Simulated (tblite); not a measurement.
Run record: tight-binding relaxation, `CC(C)S[C@@H]1C[Si@H]1CF`.

Computed with GFN2-xTB geometry optimisation, gas phase (tblite 0.8.0). Start geometry: from a force field or distance geometry. The input is one job of a driver script: a line of settings, then coordinates in Å.

Command:
```bash
OMP_NUM_THREADS=1 python probes_run.py task.json out
```

Input:
```
{"job": {"kind": "relax", "xc": "GFN2-xTB", "basis": "xTB"}, "charge": 0, "multiplicity": 1}
C     -3.231900    -0.874900     0.952300
C     -2.037100    -0.499200     0.137800
C     -1.935600     1.009200     0.020800
S     -0.465800    -0.976800     0.945300
C      0.788800    -0.027300     0.081500
C      1.281100    -0.751400    -1.174400
Si     2.572000    -0.454000     0.138300
C      3.723300     0.972900    -0.277900
F      4.856200     0.551100    -0.930900
H     -3.504100    -0.083600     1.686100
H     -3.076500    -1.863300     1.401000
H     -4.095800    -1.000700     0.238800
H     -2.048500    -0.906400    -0.879700
H     -2.923500     1.463700    -0.181500
H     -1.283400     1.309200    -0.831200
H     -1.523900     1.414400     0.986000
H      0.563600     1.050800     0.007900
H      1.247500    -0.121700    -2.068000
H      0.954300    -1.800800    -1.284300
H      3.078500    -1.563900     0.947900
H      3.902700     1.528600     0.653900
H      3.147800     1.643300    -0.971400
```

Output:
```
step      E/eV     max force
  0    -791.53499    2.006
  1    -791.75873    0.768
  2    -791.85427    0.629
  3    -791.91508    0.437
  4    -791.95725    0.375
  5    -791.98124    0.336
  6    -791.99977    0.275
  7    -792.01411    0.258
  8    -792.02693    0.261
  9    -792.03780    0.233
... (96 lines left out)
106    -792.22388    0.012
107    -792.22393    0.015
108    -792.22400    0.013
109    -792.22406    0.013
110    -792.22409    0.016
111    -792.22413    0.015
112    -792.22416    0.014
113    -792.22419    0.012
114    -792.22421    0.011
115    -792.22423    0.010
```

«max force» is the largest atomic force in eV/Å.

Question: From which step on does the largest force stay under 0.1 eV/Å, and how much energy is left to gain from there?

Answer: From step 62 (0.090 eV/Å), 23.1 meV above the end.

Summary of the converged run: energy lowered by 15.9 kcal/mol over 115 steps; largest atomic force 0.010 eV/Å at the end.

Question: Where do the atoms end?

Answer: 0.523 Å rms from the input after alignment:
```
atom  x, y, z in Å
C1    -2.9948   -1.1097    0.9248
C2    -1.9464   -0.2815    0.2009
C3    -2.4198    1.1393   -0.0500
S4    -0.4130   -0.2910    1.2352
C5     0.8010    0.3084    0.0594
C6     1.1268   -0.6061   -1.1355
Si7    2.5326   -0.4529    0.1079
C8     3.9896    0.7120   -0.3025
F9     5.0778   -0.0349   -0.7074
H10   -3.2442   -0.6475    1.8776
H11   -2.6233   -2.1134    1.1170
H12   -3.8983   -1.1790    0.3217
H13   -1.6686   -0.7626   -0.7407
H14   -3.3372    1.1267   -0.6364
H15   -1.6719    1.7086   -0.5976
H16   -2.6159    1.6409    0.8952
H17    0.6467    1.3577   -0.1631
H18    1.1526   -0.1202   -2.1029
H19    0.5665   -1.5304   -1.1737
H20    2.8366   -1.5356    1.0214
H21    4.3244    1.2860    0.5649
H22    3.7683    1.4048   -1.1179
```

Question: How long does this job take on one thread of an Arm Neoverse N1, no GPU (shared host)?

Answer: About 2.1 s.
Labels such as C1 count atoms from 1, the log's own numbers from 0.
